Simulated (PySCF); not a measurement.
Compounds:

A. `C=CC(=C)[Si@@H](N)P`
B. `C(F)/C=C1\C=CCO1`
C. SMILES [H]/N=C\C(C=O)=C/[SiH2][SiH3]
D. `F[C@@H]1[SiH2]C=C[SiH2][C@H]1F`

Spectrum 1. $^{13}$C{$^{1}$H} NMR (computed): δ 151.6 (CH), 88.0 (CH).

Spectrum 2. $^{13}$C{$^{1}$H} NMR (computed): δ 153.9 (C), 150.2 (CH), 139.9 (CH2), 122.8 (CH2).

Spectrum 3. $^{13}$C{$^{1}$H} NMR (computed): δ 167.1 (C), 141.2 (CH), 133.2 (CH), 97.5 (CH, d, J = 10.6 Hz), 86.5 (CH2, d, J = 225.2 Hz), 79.7 (CH2).

Spectrum 4. $^{13}$C{$^{1}$H} NMR (computed): δ 200.8 (CH), 169.3 (CH), 166.7 (CH), 145.5 (C).

- GFN2-xTB structure
- NMR shieldings at PBE0/pcSseg-1/GIAO
- J couplings at B3LYP/pcJ-1 (spin–dipole term left out of most H,H and C,H couplings)
- program: PySCF 2.14
- one computed conformer, one averaged value for each set of equivalent atoms, no solvent, non-relativistic

Chemical shifts δ = σref − σ; TMS for $^{13}$C, all at this level. Splittings of carbon signals by F and P are missing where no couplings were computed. One-bond C–F couplings are unscaled and too large by tens of Hz. Shifts are as computed. Against solution values, carbons near 30 ppm lie about +3 ppm off and those near 130 ppm about +5 ppm. Of 1309 compounds with measured shifts, 239 miss one by over three times the rms of a fit or turn the order of signals round; such compounds aren't used in these exercises.

**Question.** Match each spectrum to its structure.

**Answer.** 1–D, 2–A, 3–B, 4–C.

- Spectrum 1 (D): 2 $^{13}$C signals; δC 151.6 is an alkene CH; δC 88.0 is an sp3 CH bonded to F and Si.
- Spectrum 2 (A): 4 $^{13}$C signals; δC 153.9 is a fully substituted alkene carbon; δC 150.2 is an alkene CH.
- Spectrum 3 (B): 6 $^{13}$C signals; δC 167.1 is an alkene carbon bearing oxygen; δC 141.2 is an alkene CH.
- Spectrum 4 (C): 4 $^{13}$C signals; δC 200.8 is an aldehyde carbonyl carbon; δC 169.3 is a β carbon of a C=C–C=O unit.

Wall times: PBE0/pcSseg-1 NMR shielding (4 runs, 15 to 17 atoms), 21 to 83 s each; B3LYP/pcJ-1 indirect spin-spin coupling (15 atoms), 79 s. They ran on one thread of Arm Neoverse N1 or Arm Neoverse V2. The times give a sense of scale, and aren't a controlled comparison. The hosts were shared with other jobs, which can slow a run.
